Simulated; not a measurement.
## Molecular dynamics of C2H5BOS

Input:

```yaml
crystal:
  periodic: [false, false, false]
  atoms:
    - { symbol: C, position_ang: [-0.341434, -0.042511, -1.386353] }
    - { symbol: C, position_ang: [-0.64478, -0.990232, -0.430092] }
    - { symbol: S, position_ang: [0.472395, -1.389258, 0.933509] }
    - { symbol: B, position_ang: [0.853857, 0.29306, 1.507659] }
    - { symbol: O, position_ang: [0.415133, 1.451655, 0.942881] }
    - { symbol: H, position_ang: [-1.096323, 0.143218, -2.186287] }
    - { symbol: H, position_ang: [0.681372, 0.377499, -1.511365] }
    - { symbol: H, position_ang: [-1.6558, -1.455329, -0.466617] }
    - { symbol: H, position_ang: [1.457121, 0.271542, 2.510775] }
    - { symbol: H, position_ang: [-0.109641, 1.260307, 0.037247] }
basis:
  gaussian: { orbitals: STO-3G }
hamiltonian:
  xc: pbe
  dispersion: d4
md:
  timestep: 1.0
  n_steps: 266
  ensemble: nve
  temperature: 700.0
  initial_velocities: maxwell_boltzmann
  seed: 758199
  masses: [{ species: H, mass: 3.016 }]
scf:
  lower_state_search: "off"
```

Launched with:

```bash
$ dft run input.yaml --threads 1 --pin off --max-ram 2048MiB --backend cpu --events-out ev --progress --plain --runs-dir out
```

It goes on from the last frame of an earlier run, with new velocities.

Output, in part (step lines, the closing report, with atoms numbered from 0):

```
md step     0: t =     0.00 fs  T =   700.0 K  F+E_penalty+E_count = -15521.95717118 eV  E_kin = 0.723856 eV  conserved = -15521.23331519 eV  (14 SCF iters)
[... lines left out ...]
Total energy: -15521.57110804 eV, -570.4072173218 hartree
Atom 0 at    -0.345654    -0.009741    -1.415354 Å, force     1.387668    -1.683274     2.531900 eV/Å
Atom 1 at    -0.606318    -1.022697    -0.507101 Å, force     1.202597     0.381128     0.999708 eV/Å
Atom 2 at     0.412991    -1.343481     0.967915 Å, force    -0.316471    -1.165407    -0.860120 eV/Å
Atom 3 at     0.892422     0.302850     1.535293 Å, force    -0.092967    -1.104104    -0.303867 eV/Å
Atom 4 at     0.449019     1.414398     0.931158 Å, force    -0.086954     0.911221    -0.506937 eV/Å
Atom 5 at    -1.205081     0.175041    -1.981034 Å, force    -1.365368     1.013129    -2.451018 eV/Å
Atom 6 at     0.674065     0.427652    -1.585812 Å, force    -0.996440    -0.030178     0.021102 eV/Å
Atom 7 at    -1.533578    -1.663987    -0.581984 Å, force     0.434147     0.793114     0.136268 eV/Å
Atom 8 at     1.587738     0.269627     2.472917 Å, force     0.004393     0.415421     0.321169 eV/Å
Atom 9 at    -0.069298     1.063628     0.079248 Å, force    -0.170605     0.468950     0.111796 eV/Å
Dipole moment:    -0.241235    -0.069952    -0.328263 e Å
```

The steps, from the saved trajectory:

```
time (fs)  T (K)  potential energy less start (eV)  conserved less start (meV/atom)
        0    700                             0.000                             0.00
        8    298                             0.419                             0.29
       16    460                             0.249                             0.10
       24    213                             0.508                             0.46
       32    644                             0.059                             0.10
       40    223                             0.498                             0.47
       48    412                             0.300                             0.27
       56    257                             0.463                             0.48
       64    468                             0.242                             0.28
       72    399                             0.315                             0.43
       80    394                             0.320                             0.36
       88    271                             0.448                             0.41
       96    436                             0.276                             0.24
      104    475                             0.235                             0.21
      112    424                             0.288                             0.17
      120    355                             0.359                             0.18
      128    420                             0.291                             0.10
      136    393                             0.320                             0.21
      144    540                             0.167                             0.18
      152    223                             0.496                             0.36
      160    430                             0.280                             0.13
      168    344                             0.372                             0.38
      176    575                             0.131                             0.21
      184    226                             0.495                             0.53
      192    401                             0.311                             0.26
      200    322                             0.395                             0.39
      208    519                             0.189                             0.23
      216    378                             0.336                             0.34
      224    308                             0.407                             0.25
      232    411                             0.300                             0.12
      240    465                             0.245                             0.23
      248    512                             0.194                             0.05
      256    280                             0.437                             0.27
      264    440                             0.270                             0.02
```

The run went to its last step. The conserved energy stayed within 0.56 meV per atom of its start (net change 0.4 meV per atom), so the integration is sound. Over the second half the temperature averaged 0.57 of the 700 K drawn at the start: a run that starts near a minimum puts about half its kinetic energy into the potential. A run of 0.27 ps of so small a system gives no equilibrium averages. Limits of this set-up: minimal basis.

The same pairs are bonded in the first frame and the last. Pairs count as bonded within 1.25 times the sum of covalent radii (0.12 Å more for H–H).

Last frame:

```xyz
10
Properties=species:S:1:pos:R:3
C -0.346 -0.010 -1.415
C -0.606 -1.023 -0.507
S 0.413 -1.343 0.968
B 0.892 0.303 1.535
O 0.449 1.414 0.931
H -1.205 0.175 -1.981
H 0.674 0.428 -1.586
H -1.534 -1.664 -0.582
H 1.588 0.270 2.473
H -0.069 1.064 0.079
```

Time of the run: 5.5 min on 1 thread of Arm Neoverse V2, with other jobs on the host, peak memory 0.081 GiB.
